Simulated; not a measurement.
Consider the ligand exchange at a P–N bond: `P[NH][ZnH]` + H₂Se → `P[SeH]` + `[NH2][ZnH]`.

Gas-phase electronic energies from the program, PBE0-D4/def2-TZVP geometries. CCSD(T)/CBS is the MP2 limit (def2-TZVPP, def2-QZVPP) plus CCSD(T) − MP2 in def2-TZVPP, frozen cores. Functionals use def2-TZVPP. B3LYP here is the variant with VWN-RPA as its local correlation; programs differ in this. HSE06 is defined as in plane-wave codes. For Se outer-core shells are correlated without core-valence functions, which leaves a few kJ/mol of doubt a bond. Scalar relativity is left out up to krypton. One conformer a species, not always the lowest.

```tsv
level	ΔE (kJ/mol)	difference from CCSD(T)/CBS
LDA (SPW92)	-32.6	-1.4
r2SCAN-D4	-33.9	-2.7
B97M-V	-30.4	0.8
B3LYP-D4	-29.9	1.3
r2SCANh-D4	-33.1	-1.9
r2SCAN0-D4	-31.7	-0.5
HSE06-D4	-34.5	-3.3
CAM-B3LYP-D4	-24.4	6.8
PBE	-39.6	-8.4
BLYP	-35.6	-4.4
r2SCAN0	-32.2	-1.0
HSE06	-35.6	-4.4
MP2/def2-SVP	-14.6	16.6
CCSD/def2-SVP	-11.7	19.5
MP2/def2-TZVPP	-29.6	1.6
HF/def2-QZVPP	-17.2	14.0
CCSD(T)/CBS	-31.2	0
```

Largest T1 diagnostic among the species: 0.016.

In def2-TZVPP, CCSD(T) changes the Hartree–Fock value by −8.7 kJ/mol (the triples alone add −1.7 kJ/mol) and MP2 by −11.7 kJ/mol. At CCSD(T), def2-SVP lies +18.8 kJ/mol from the extrapolated value and def2-TZVPP +4.7 kJ/mol.

Wall times of runs on species here (3 to 7 atoms): CCSD(T)/def2-SVP single point (2 runs), 0.51 to 1.2 s each; PBE0-D4/def2-TZVP vibrational analysis (4 runs), 4.5 to 95 s each. They ran on 2 threads of various AMD EPYC, Arm Neoverse and Intel Xeon processors (where recorded). Some hosts were shared, so the times are rough. The program was a development build.
